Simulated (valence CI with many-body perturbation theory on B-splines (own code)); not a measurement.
## Db XCIX: calculated level list

Level of theory: relativistic CI+MBPT: five valence electrons over a frozen Dirac-Fock core [He], a basis of 9 s, 9 p, 8 d, 6 f, 3 g, 1 h functions for each j, with the one-electron correlation potential Σ1 (screened to all orders), the two-electron term Σ2, the three-electron term Σ3, Breit, model QED; selected single and double excitations, second order for the rest (own B-spline code, finite nucleus).

No measured spectrum was set against this ion. As an estimate, large intervals hold to a few tenths of a per cent, small ones and those within an open d or f shell to about a per cent. Among the levels kept, up to 1500 cm⁻¹ of a level comes from second order outside the variational space, and about a tenth of that is noise between levels of different J, which matters for small intervals.

Levels 46 to 79 of 79, with energies above the lowest level, (2s^2 2p1/2^2 2p3/2) J=3/2. "Leading %" is the weight of the configuration and term that name the level; weights of strongly mixed levels are sums over their largest components and can fall short. In the jj column 3d3/2^4 stands for four electrons in 3d with j = 3/2. Lifetimes count E1, E2, E3, M1 and M2 decay at the calculated energies, and are blank where another channel may lead or the interval is too uncertain; long ones can be off by a factor of two.

| No. | Configuration | Term | J | E (× 10³ cm⁻¹) | Leading % | Second component | Lifetime | Leading jj |
| --- | --- | --- | --- | --- | --- | --- | --- | --- |
| 46 | 2s2 2p2 3p | 2D° | 3/2 | 221300 | 52 | 21 % 2s2 2p2 3p 2P° | 11.4 fs | 2s^2 2p1/2 2p3/2 3p3/2 (100 %) |
| 47 | 2s2 2p2 3p | 2F° | 7/2 | 221310 | 66 | 34 % 2s2 2p2 3p 4D° | 11.4 fs | 2s^2 2p1/2 2p3/2 3p3/2 (100 %) |
| 48 | 2s2 2p2 3p | 4S° | 3/2 | 221670 | 36 | 29 % 2s2 2p2 3p 2D° | 12.3 fs | 2s^2 2p1/2 2p3/2 3p3/2 (100 %) |
| 49 | 2s2 2p2 3p | 2D° | 5/2 | 221710 | 68 | 14 % 2s2 2p2 3p 2F° | 11.5 fs | 2s^2 2p1/2 2p3/2 3p3/2 (100 %) |
| 50 | 2s2 2p2 3p | 2P° | 1/2 | 222070 | 88 | 8 % 2s2 2p2 3p 4D° | 9.32 fs | 2s^2 2p1/2 2p3/2 3p3/2 (100 %) |
| 51 | 2s2 2p2 3d | 4F | 5/2 | 222510 | 48 | 42 % 2s2 2p2 3d 2F | 1.26 fs | 2s^2 2p1/2 2p3/2 3d3/2 (100 %) |
| 52 | 2s2 2p2 3d | 4F | 3/2 | 222540 | 43 | 26 % 2s2 2p2 3d 2P | 368 as | 2s^2 2p1/2 2p3/2 3d3/2 (100 %) |
| 53 | 2s2 2p2 3d | 2G | 7/2 | 222630 | 58 | 25 % 2s2 2p2 3d 2F | 2.82 fs | 2s^2 2p1/2 2p3/2 3d3/2 (100 %) |
| 54 | 2s2 2p2 3d | 4D | 1/2 | 222660 | 75 | 16 % 2s2 2p2 3d 2P | 552 as | 2s^2 2p1/2 2p3/2 3d3/2 (100 %) |
| 55 | 2s2 2p2 3d | 2D | 5/2 | 222790 | 39 | 27 % 2s2 2p2 3d 2F | 104 as | 2s^2 2p1/2 2p3/2 3d3/2 (100 %) |
| 56 | 2s2 2p2 3d | 2D | 3/2 | 222830 | 48 | 19 % 2s2 2p2 3d 2P | 109 as | 2s^2 2p1/2 2p3/2 3d3/2 (100 %) |
| 57 | 2s2 2p2 3d | 2P | 1/2 | 222980 | 40 | 28 % 2s2 2p2 3d 4P | 107 as | 2s^2 2p1/2 2p3/2 3d3/2 (100 %) |
| 58 | 2s 2p3 3p | 4D | 7/2 | 225640 | 50 | 23 % 2s 2p3 3p 6P | 12.6 fs | 2s 2p1/2^2 2p3/2 3p3/2 (97 %) |
| 59 | 2s 2p3 3p | 2P | 3/2 | 225820 | 33 | 27 % 2s 2p3 3p 4P | 1.09 fs | 2s 2p1/2^2 2p3/2 3p3/2 (99 %) |
| 60 | 2s 2p3 3p | 4P | 5/2 | 226050 | 39 | 20 % 2s 2p3 3p 2D | 1.07 fs | 2s 2p1/2^2 2p3/2 3p3/2 (98 %) |
| 61 | 2s 2p3 3p | 2P | 1/2 | 226150 | 42 | 21 % 2s 2p3 3p 4P | 676 as | 2s 2p1/2^2 2p3/2 3p3/2 (100 %) |
| 62 | 2s2 2p2 3d | 4D | 7/2 | 226410 | 46 | 37 % 2s2 2p2 3d 4F | 9.84 fs | 2s^2 2p1/2 2p3/2 3d5/2 (97 %) |
| 63 | 2s2 2p2 3d | 2G | 9/2 | 226490 | 66 | 34 % 2s2 2p2 3d 4F | 333 fs | 2s^2 2p1/2 2p3/2 3d5/2 (100 %) |
| 64 | 2s2 2p2 3d | 2P | 3/2 | 226580 | 46 | 22 % 2s2 2p2 3d 4P | 220 as | 2s^2 2p1/2 2p3/2 3d5/2 (97 %) |
| 65 | 2s2 2p2 3d | 2F | 5/2 | 226600 | 43 | 21 % 2s2 2p2 3d 2D | 199 as | 2s^2 2p1/2 2p3/2 3d5/2 (100 %) |
| 66 | 2s2 2p2 3d | 2D | 5/2 | 226730 | 37 | 35 % 2s2 2p2 3d 4P | 114 as | 2s^2 2p1/2 2p3/2 3d5/2 (87 %) |
| 67 | 2s2 2p2 3d | 2F | 7/2 | 226800 | 72 | 15 % 2s2 2p2 3d 4F | 98.7 as | 2s^2 2p1/2 2p3/2 3d5/2 (100 %) |
| 68 | 2s 2p3 3d | 4D° | 5/2 | 226940 | 29 | 15 % 2s 2p3 3d 6D° | 1.22 fs | 2s 2p1/2^2 2p3/2 3d3/2 (100 %) |
| 69 | 2s2 2p2 3d | 2P | 1/2 | 226950 | 48 | 34 % 2s2 2p2 3d 2S | 161 as | 2s^2 2p1/2 2p3/2 3d5/2 (88 %) |
| 70 | 2s2 2p2 3d | 2D | 3/2 | 226960 | 58 | 23 % 2s2 2p2 3d 2P | 147 as | 2s^2 2p1/2 2p3/2 3d5/2 (98 %) |
| 71 | 2s 2p3 3p | 2D | 5/2 | 227010 | 32 | 19 % 2s 2p3 3p 4P | 453 as | 2s 2p1/2^2 2p3/2 3p3/2 (89 %) |
| 72 | 2s 2p3 3d | 2F° | 7/2 | 227020 | 29 | 21 % 2s 2p3 3d 4F° | 2.37 fs | 2s 2p1/2^2 2p3/2 3d3/2 (100 %) |
| 73 | 2s 2p3 3d | 4D° | 3/2 | 227040 | 30 | 20 % 2s 2p3 3d 6D° | 642 as | 2s 2p1/2^2 2p3/2 3d3/2 (100 %) |
| 74 | 2s 2p3 3d | 4P° | 1/2 | 227140 | 46 | 22 % 2s 2p3 3d 6D° | 1.29 fs | 2s 2p1/2^2 2p3/2 3d3/2 (100 %) |
| 75 | 2s 2p3 3p | 2P | 3/2 | 227250 | 39 | 22 % 2s 2p3 3p 2D | 741 as | 2s 2p1/2^2 2p3/2 3p3/2 (96 %) |
| 76 | 2s 2p3 3p | 2P | 1/2 | 227330 | 30 | 21 % 2s 2p3 3p 4P | 707 as | 2s 2p1/2^2 2p3/2 3p3/2 (87 %) |
| 77 | 2s 2p3 3d | 2D° | 3/2 | 228170 | 41 | 17 % 2s 2p3 3d 4D° | 598 as | 2s 2p1/2^2 2p3/2 3d3/2 (100 %) |
| 78 | 2s 2p3 3d | 2F° | 5/2 | 228200 | 38 | 20 % 2s 2p3 3d 4G° | 933 as | 2s 2p1/2^2 2p3/2 3d3/2 (100 %) |
| 79 | 2s 2p3 3d | 4D° | 1/2 | 228340 | 43 | 32 % 2s 2p3 3d 2P° | 554 as | 2s 2p1/2^2 2p3/2 3d3/2 (100 %) |

The run behind this needed 2.8 min (wall time) on one thread of Arm Neoverse V1. The host was shared with other jobs.
